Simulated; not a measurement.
The numbers below are computed, except where a source is named.
The tantalum ion Ta4+, configuration [Kr] 4d10 4f14 5s2 5p5.75 5d1 6p0.25 (fractional occupations, a model configuration). Code: a radial shooting solver on a logarithmic mesh with Libxc functionals. Model: scalar-relativistic Kohn-Sham, SCAN, spin-polarised, spherical densities, finite nucleus; open shells are filled with parallel spins first (spin-orbit coupling, left out, can overturn this in heavy ions); meta-GGA in the generalised Kohn-Sham scheme; Fermi nuclear charge, rms radius 5.3507 fm.

X-ray form factor f0, the Fourier transform of the density (f0(0) = 69):

sin(theta)/lambda (1/angstrom)  f0 (electrons)
0.05                                    68.423
0.1                                     66.794
0.15                                    64.364
0.2                                     61.415
0.25                                    58.194
0.3                                     54.890
0.4                                     48.543
0.5                                     42.954
0.6                                     38.191
0.8                                     30.620
1                                       25.005
1.25                                    20.196
1.5                                     17.191
2                                       13.616

Timing: the run behind this needed 0.35 s of wall time on one thread (processor not recorded).
